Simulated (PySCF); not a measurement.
Structure problem from calculated spectra and properties.

Formula: CH9NOSi2.

- XPS: Si2p3/2 106.3, Si2p3/2 106.9, C1s 292.2, N1s 404.7, O1s 537.6, Si1s 1846.0, Si1s 1846.8 eV [ΔSCF SCAN, pcX-2 on the ionised atom, pcseg-1 elsewhere, spin-free X2C, 2p3/2 from a spin–orbit splitting computed afterwards within the 2p shell]
- 13C NMR: chemical shifts (computed TMS as zero) by class: 54.6 (1 C) ppm [GIAO PBE/pcSseg-2]
- Dipole: 2.18 D [wB97X-D/def2-SVPD]
- NMR, other nuclei: isotropic shieldings of nuclei other than C and H, by class: 221 (1 N), 261 (1 O), 343 (1 Si), 444 (1 Si) ppm [GIAO PBE/pcSseg-2]
- Rotational structure: rotational constants A, B, C: 4.424, 1.834, 1.415 GHz [PBE0-D3(BJ)/def2-SVP]
- Triplet: lowest triplet excitation (Tamm–Dancoff): 6.15 eV [TDA wB97X-D/def2-SVPD]
- UV, strongest line: among the 10 lowest singlet transitions: S8 at 8.18 eV (152 nm, f = 0.256) [TDDFT wB97X-D/def2-SVPD]

Electronic properties: PySCF, gas phase, density fitting. Levels stand in brackets. The structure is a single PBE0-D3(BJ)/def2-SVP conformer in the gas phase; no vibrational or solvent corrections. NMR classes are plain means over equivalent atoms (diastereotopic ones count apart unless rotation or inversion swaps them), as if these changed places fast.

Question: Propose a structure and show how it fits.

Answer: Numbering: `[CH3:1][O:2][Si@H:3]([NH2:4])[SiH3:5]`. Its formula, CH9NOSi2, gives 0 degrees of unsaturation, so no ring and no π bond. The one carbon: methoxy carbon [C1] (54.6 ppm). The other shieldings belong to: 221 ppm, silicon-bound nitrogen [N4]; 261 ppm, silyl ether oxygen [O2]; 343 ppm, oxygen-bound silicon [Si3]; 444 ppm, SiH3 silicon [Si5]. The core levels belong to: Si2p3/2 106.3 eV, SiH3 silicon [Si5]; Si2p3/2 106.9 eV, oxygen-bound silicon [Si3]; C1s 292.2 eV, methoxy carbon [C1]; N1s 404.7 eV, silicon-bound nitrogen [N4]; O1s 537.6 eV, silyl ether oxygen [O2]; Si1s 1846.0 eV, SiH3 silicon [Si5]; Si1s 1846.8 eV, oxygen-bound silicon [Si3]. The optimised geometry has point group C1 and is an asymmetric top. Structure: `CO[Si@H](N)[SiH3]`. Computed isomers that give other values at the same levels: `CN([SiH3])[SiH2]O` (smallest rotational constant: 1.592 GHz; this holds for the one conformer computed); `C[Si@H](N)O[SiH3]` (rotational constant A: 5.109 GHz; this holds for the one conformer computed); `C[Si@H](O)[SiH2]N` (rotational constant A: 4.026 GHz; this holds for the one conformer computed). The assignments are read from this structure; whether some other isomer fits the data as well wasn't checked. The mirror image fits equally.

Shape of the structure used: `[CH3:1][O:2][Si@H:3]([NH2:4])[SiH3:5]`: C1–O2–Si3–N4 -61°, H–N4–Si3–O2 89°, H–N4–Si3–O2 -67°.

Cost: 7 timed runs behind this (inputs of 14 atoms) took 47 s to 2.7 min of wall time each (median 2 min), on one thread of Arm Neoverse V1. Of these: PBE/pcSseg-2 NMR shielding, 76 s; PBE0-D3(BJ)/def2-SVP geometry optimisation (4 runs), 55 s to 2.3 min each; TDDFT wB97X-D/def2-SVPD, 2.7 min. This isn't a like-for-like benchmark. The hosts were shared, so the times are rough.
